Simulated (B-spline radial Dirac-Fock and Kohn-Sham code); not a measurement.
Am⁴⁴⁺: scattering cross sections and density moments

System: Am⁴⁴⁺, configuration [Kr] 4d10 4f5.

Level of theory: relativistic Hartree-Fock (Dirac-Fock) wave functions, averaged over the configuration; a B-spline atomic structure program.

- Sum of ⟨r⟩: 9.925 bohr
- Sum of ⟨r²⟩: 2.871 bohr²
- Sum of ⟨1/r⟩: 764.59 per bohr
- Langevin diamagnetic susceptibility: -2.27 × 10⁻⁶ cm³/mol
- Lamb shielding (α²/3)Σ⟨1/r⟩: 13570 ppm

Coherent scattering is the Thomson cross section weighted by f₀², without anomalous dispersion; incoherent scattering is Klein-Nishina weighted by S. The Lamb formula is the non-relativistic shielding expression. Electron correlation is left out. A dash stands where the photon energy is too low for the approximation behind that column; near and below the binding energies the other columns are rough too.

```
hν (keV)  coherent (b)  incoherent (b)  incoherent per electron (b)
       1          1726               –                            –
       5          1620               –                            –
  8.0478          1469               –                            –
      10          1355               –                            –
 17.4793         932.2           6.014                        0.118
      50         270.2           14.60                        0.286
     200         28.85           17.69                        0.347
    1000         1.466           10.53                        0.207
```

Incoherent scattering overtakes coherent scattering between 200 and 1000 keV.

Values without a named source are computed, but for edge energies of neutral atoms, which are taken from tables.
